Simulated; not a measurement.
Isolated molecules relaxed with PBE0-D4/def2-TZVP; ΔE leaves out vibrations. CCSD(T)/CBS is the MP2 limit (def2-TZVPP, def2-QZVPP) plus CCSD(T) − MP2 in def2-TZVPP, frozen cores. Functionals use def2-TZVPP. For Ge outer-core shells are correlated without core-valence functions, which leaves a few kJ/mol of doubt a bond. Scalar relativity is left out up to krypton. One conformer a species, not always the lowest.

Consider the ligand exchange at a B–C bond: `B[CH](O)[GeH3]` + `C[NH][ZnH]` → `B[N](C)[ZnH]` + `O[CH2][GeH3]`.

```
          level  ΔE (kJ/mol)
        ωB97M-V       -136.4
           PBE0       -130.3
  HF/def2-TZVPP       -164.9
 MP2/def2-TZVPP       -142.3
CCSD/def2-TZVPP       -147.6
  HF/def2-QZVPP       -165.2
  MP2/CBS(def2)       -138.2
 CCSD/CBS(def2)       -143.5
```

**Question.** What does CCSD(T)/CBS give? (Estimate.)

**Answer.** The program gave: -140.1 kJ/mol. The listed levels differ from it by 3.7, 9.8, -24.8, -2.2, -7.5, -25.1, 1.9, -3.4 kJ/mol.

Largest T1 diagnostic among the species: 0.016.

In def2-TZVPP, CCSD(T) changes the Hartree–Fock value by +20.8 kJ/mol (the triples alone add +3.4 kJ/mol) and MP2 by +22.6 kJ/mol. From PBE to PBE0 (25 % exact exchange), in def2-TZVPP and without D4, ΔE moves by −8.9 kJ/mol.

Wall times of runs on species here (8 to 11 atoms): PBE0-D4/def2-TZVPP single point (4 runs), 1.2 to 2.2 s each; PBE0-D4/def2-TZVP vibrational analysis (3 runs), 52 s to 2.5 min each. They ran on 2 to 4 threads of various AMD EPYC and Intel Xeon processors (where recorded). Some hosts were shared, so the times are rough. The program was a development build.
